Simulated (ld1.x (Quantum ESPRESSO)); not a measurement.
# Transferability test, RRKJ potential for francium

francium (Fr), norm-conserving RRKJ (Kleinman–Bylander form), made with ld1.x (Quantum ESPRESSO) 7.5 (PBE, scalar-relativistic). Core [Xe] 4f14 5d10 6s2, reference 6p6 6d0.5 7s0.5 7p0. Waves: 6p (bound): rc 2.45 bohr; 6d (bound): rc 4.20 bohr; 5f channel at 0.2 Ry: rc 4.40 bohr; 7s (bound): rc 4.05 bohr. Local part: the s channel. Core correction: Bessel-smoothed model core inside 1.15 bohr.

Energies are relative to the spin-unpolarised reference configuration 6p6 6d0.5 7s0.5 7p0; without spin polarisation the order of configurations can differ from experiment.

| valence configuration | charge | ΔE all-electron (eV) | error AE − PS (meV) |
| --- | --- | --- | --- |
| 6p6 6d0 7s1 7p0 | 0 | -0.967 | +0.4 |
| 6p6 6d1 7s0 7p0 | 0 | 0.960 | -1.3 |
| 6p5 6d0 7s1 7p0 | +1 | 15.310 | -140 |
| 6p6 6d0 7s0 7p1 | 0 | 0.640 | -92 |

Q: What are ΔE and the potential's error for 6p6 6d0 7s0.5 7p0?

A: ΔE = 0.567 eV all-electron; the error (AE − PS) is +0.7 meV.

Q: What are ΔE and the potential's error for 6p6 6d0 7s0 7p0?

A: ΔE = 3.069 eV all-electron; the error (AE − PS) is -1.0 meV.

Levels in the configuration 6p6 6d0 7s0 7p0:

```tsv
level	all-electron (eV)	pseudo (eV)
6p	-17.414	-17.415
```

Timing: the run behind this took 2.3 s of wall time on one thread (processor not recorded).
